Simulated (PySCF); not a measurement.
Germanium monoselenide, GeSe.
Geometry (PBE0-D3(BJ)/def2-TZVP, Å), atoms numbered from 1 in this order:
```
atom  x, y, z in Å
Ge1   -0.979   -0.404    0.127
Se2    0.997    0.375   -0.139
```

The closed-shell ground state was solved at several levels (PySCF, density fitting, gas phase). Isolated species at its PBE0-D3(BJ)/def2-TZVP geometry, gas phase. Relativistic effects, spin–orbit coupling among them, are left out although an element past zinc is present.

```
                level  basis functions  total energy (Eh)  HOMO (eV)  LUMO (eV)  gap (eV)  dipole (D)
  wB97X-D/aug-cc-pVTZ              118         -4478.7995      -9.33      -0.87      8.46        1.99
     PBE0/aug-cc-pVTZ              118         -4478.1318      -7.62      -2.51      5.11        1.88
CAM-B3LYP/aug-cc-pVTZ              118         -4478.9200      -8.76      -1.55      7.21        2.06
```

Question: Estimate the row for PBE0/pcSseg-2, a basis of 126 functions; the other rows only guide the guess.

Answer: Total energy -4478.1316 Eh, HOMO -7.59 eV, LUMO -2.48 eV, gap 5.11 eV, dipole 1.95 D.

Question: How far do the dipole and the HOMO energy spread over the levels?

Answer: The dipole runs from 1.88 to 2.06 D (mean 1.97 D) and the HOMO from -9.33 to -7.59 eV.

wB97X-D is run here without its empirical dispersion term; that term would change no orbital, density or response property at a fixed geometry.

Wall-clock times with 2 atoms in the input: TDDFT CAM-B3LYP/aug-cc-pVTZ, 6.7 s; TDDFT PBE0/aug-cc-pVTZ, 6.8 s; PBE0/pcSseg-2 NMR shielding, 10 s; TDDFT wB97X-D/aug-cc-pVTZ, 22 s. They ran on one thread of Intel Xeon Platinum 8259CL. This isn't a like-for-like benchmark. The hosts were shared, so the times are rough.
